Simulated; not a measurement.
The radium ion Ra9+ is in [Xe] 4f14 5d10 6s1. All-electron calculation, Dirac Kohn-Sham, PBE, spin-unpolarised, spherical densities, finite nucleus; Fermi nuclear charge, rms radius of each element as measured or else 0.836 A^(1/3) + 0.57 fm. Program: a radial shooting solver on a logarithmic mesh with Libxc functionals. Sub-shells are occupied by j as written (lower j first in brackets). One electron is removed from 6s1/2, 5d3/2, 5d5/2, 5p3/2 in turn, with full relaxation. Which removal costs least, and what does each cost?

Answer. 6s1/2 142.89 eV; 5d5/2 188.49 eV; 5d3/2 194.59 eV; 5p3/2 273.89 eV. The 6s1/2 electron leaves first.

Cost: 5 timed runs behind this needed 0.11 to 0.12 s of wall time each (median 0.12 s), on one thread (processor not recorded).
